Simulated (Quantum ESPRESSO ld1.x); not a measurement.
Results of a calculation; reference values are marked as such.
U I, 92 electrons, occupied as [Rn] 5f3 7s2 7d1 (not the ground configuration). Level of theory: scalar-relativistic Kohn-Sham, LDA (Slater exchange, Perdew-Wang correlation), spin-polarised, spherical densities, point nucleus; open shells are filled with parallel spins first (ld1.x of Quantum ESPRESSO 7.5).

Normalised radial functions P(r) = r R(r), r in bohr:

```
   r/bohr * 5f up, o 7s down (the largest magnitude, 0.882, reaches the edge; | marks zero, & curves that meet)
 0.001578                             *o
 0.001889                             *o
 0.002239                             *o
  0.00268                             *o
 0.003209                             *o
 0.003804                             *o
 0.004554                             *o
 0.005452                             *o
 0.006462                             *o
 0.007737                             *o
 0.009262                             *o
  0.01098                             *o
  0.01314                             &
  0.01574                             &
  0.01865                            o*
  0.02233                            o*
  0.02673                           o *
  0.03169                           o *
  0.03794                           o *
  0.04542                           o |*
  0.05384                            o|*
  0.06445                             o *
  0.07717                             | o*
  0.09147                             |  o*
   0.1095                             |  o  *
   0.1311                             | o     *
   0.1554                             |o        *
    0.186                           o |           *
   0.2227                         o   |            *
    0.264                         o   |            *
   0.3161                           o |         *
   0.3784                             |o   *
   0.4485                            *|    o
    0.537                    *        |     o
   0.6429             *               |   o
    0.762       *                     o
   0.9123   *                   o     |
    1.092  *                 o        |
    1.295   *                o        |
     1.55       *                 o   |
    1.856           *                 |  o
    2.199               *             |         o
    2.633                   *         |               o
    3.153                       *     |                  o
    3.737                         *   |                 o
    4.474                           * |              o
    5.356                            *|         o
    6.348                             *     o
      7.6                             *  o
    9.099                             *o
    10.79                             &
    12.91                             &
    15.46                             &
    18.32                             &
    21.94                             &
    26.26                             &
    31.13                             &
    37.27                             &
```

5f up: eigenvalue -8.645 eV, 1 radial node at r = 0.438 bohr, <r> = 1.45 bohr, 90 % of the charge inside 2.35 bohr. 7s down: eigenvalue -7.231 eV, 6 radial nodes at r = 0.0154, 0.0632, 0.162, 0.356, 0.757, 1.74 bohr, <r> = 3.74 bohr, 90 % of the charge inside 5.37 bohr.

The run behind this took 2.1 s of wall time on one thread (processor not recorded).
